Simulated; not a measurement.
Reactions of CH$_{4}$BrInS (`[CH3][In]([SH])[Br]`).

Computed with an electronic-structure code on PBE0-D4/def2-TZVP structures; ΔE is electronic, products minus reactants. CCSD(T)/CBS is the MP2 limit (def2-TZVPP, def2-QZVPP) plus CCSD(T) − MP2 in def2-TZVPP, frozen cores. This one scheme is used for every species, atoms too. Functionals use def2-TZVPP. Open shells (•) are unrestricted, without spin–orbit coupling. Spin–orbit coupling would lower the free atoms: clearly for Br. def2 core potentials past Kr. Bonds to Br, In are less sure, by a few kJ/mol each and by 10 to 20 or more in all where they break to atoms, as the def2 sets lack core-valence functions. Scalar relativity is left out up to krypton. Each species was taken in one conformer, which may not be the lowest.

| reaction | B2PLYP (kJ/mol) | CCSD(T)/CBS(def2) (kJ/mol) |
| --- | --- | --- |
| `[CH3][In]([SH])[Br]` → `[CH3]`• + `[SH][In][Br]`• | 255 | 282 |
| `[CH3][In]([SH])[Br]` + silanol → `[CH3][In]([SH])[SiH2]O` + HBr | 128 | 126 |
| `[CH3][In]([SH])[Br]` + H₂S → `[SH][In]([SH])[Br]` + CH₄ | -102 | -100 |
| `[CH3][In]([SH])[Br]` + HCl → `[CH3][In]([SH])[Cl]` + HBr | 17 | 20 |
| `[CH3][In]([SH])[Br]` + HCl → `[CH3][In]([Cl])[Br]` + H₂S | -27 | -25 |
| `[CH3][In]([SH])[Br]` + H₂S → `[CH3][In]([SH])[SH]` + HBr | 52 | 52 |
| `[CH3][In]([SH])[Br]` + CH₃OH → `C[O][In]([CH3])[SH]` + HBr | 117 | 116 |
| `[CH3][In]([SH])[Br]` → Br• + `[CH3][In][SH]`• | 357 | 386 |
| `[CH3][In]([SH])[Br]` + H₂ → `[CH3][InH][Br]` + H₂S | 75 | 81 |
| `[CH3][In]([SH])[Br]` + H–F → `[F][In]([SH])[Br]` + CH₄ | -70 | -59 |

Largest T1 diagnostic: 0.016, for `[CH3][In][SH]`•.

Wall-clock times of runs on species here (2 to 12 atoms): PBE0-D4/def2-TZVPP single point (20 runs), 0.05 to 13 s each on 2 to 4 threads, plus one NVIDIA H100 GPU for 2 of the runs; PBE0-D4/def2-TZVP vibrational analysis (19 runs), 0.15 s to 5 min each on 2 to 4 threads, plus one NVIDIA H100 GPU for one of the runs. They ran on various AMD EPYC, Arm Neoverse and Intel Xeon processors (where recorded). Some hosts and some GPUs were shared with other jobs. The program was a development build.
